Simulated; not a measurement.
Harmonic frequencies (cm⁻¹) at PBE0-D4/def2-TZVP from the program: 26, 95, 223, 262, 358, 458, 645, 699, 700, 734, 736, 821, 904, 926, 1382, 1782, 2161, 2245, 2252, 2847, 3463.

Each molecule was computed in one conformer, which needn't be the lowest.

Problem. Which molecule is it?
A. `C=C1[SiH2]C1=O`
B. `C#C[SiH2]C=O`
C. `O=C=C=C[SiH3]`
D. `C=C=C1O[SiH2]1`

Solution. B.

Wall times of runs on species here: PBE0-D4/def2-TZVP vibrational analysis (4 runs), 2.3 to 3.2 min each. They ran on 2 threads of Arm Neoverse V1 or Arm Neoverse V2. Shared hosts; development build.
